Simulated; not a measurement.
Reactions of FH₄InSi (`[F][InH][SiH3]`).

Calculated with an electronic-structure code (gas phase, PBE0-D4/def2-TZVP geometries, no zero-point term in ΔE). CCSD(T)/CBS is the MP2 limit (def2-TZVPP, def2-QZVPP) plus CCSD(T) − MP2 in def2-TZVPP, frozen cores. This one scheme is used for every species. Functionals use def2-TZVPP. Elements past krypton have def2 core potentials. For Ga, Ge, I, In outer-core shells are correlated without core-valence functions, which leaves a few kJ/mol of doubt a bond. Scalar relativity is left out up to krypton. One conformer a species, not always the lowest.

```json
{"reaction": "`[F][InH][SiH3]` + `[SiH3]OBCl` → `[SiH3][SiH2]OBCl` + `[F][InH2]`", "r2SCAN-D4 (kJ/mol)": "38"}
{"reaction": "`[F][InH][SiH3]` + `CC(C)N` → `CC(C)[NH][InH][F]` + SiH₄", "r2SCAN-D4 (kJ/mol)": "21"}
{"reaction": "`[F][InH][SiH3]` + `CC(C)[NH][GaH][F]` → `CC(C)[NH][InH][F]` + `[F][GaH][SiH3]`", "r2SCAN-D4 (kJ/mol)": "50"}
{"reaction": "`[F][InH][SiH3]` + `CCCOC` → `[SiH3][InH2]` + `CCCOCF`", "r2SCAN-D4 (kJ/mol)": "129"}
{"reaction": "`[F][InH][SiH3]` + `[Cl][Ge]([Cl])([Cl])[I]` → `[SiH3][Ge]([Cl])([Cl])[Cl]` + `[F][InH][I]`", "r2SCAN-D4 (kJ/mol)": "-65"}
```

(1) Give the CCSD(T)/CBS values in the same order. (Estimate.)

Largest T1 diagnostic: 0.016, for `[F][InH2]`.

Answers

(1) The program gave: 44, 10, 46, 137, -68 kJ/mol.

Wall-clock times of runs on species here (4 to 15 atoms): PBE0-D4/def2-TZVPP single point (15 runs), 0.45 to 12 s each on 2 to 4 threads, plus one NVIDIA H100 GPU for 3 of the runs; PBE0-D4/def2-TZVP vibrational analysis (11 runs), 9 s to 3.6 min each on 2 to 4 threads. They ran on various AMD EPYC, Arm Neoverse and Intel Xeon processors (where recorded). Some hosts and some GPUs were shared with other jobs. The program was a development build.
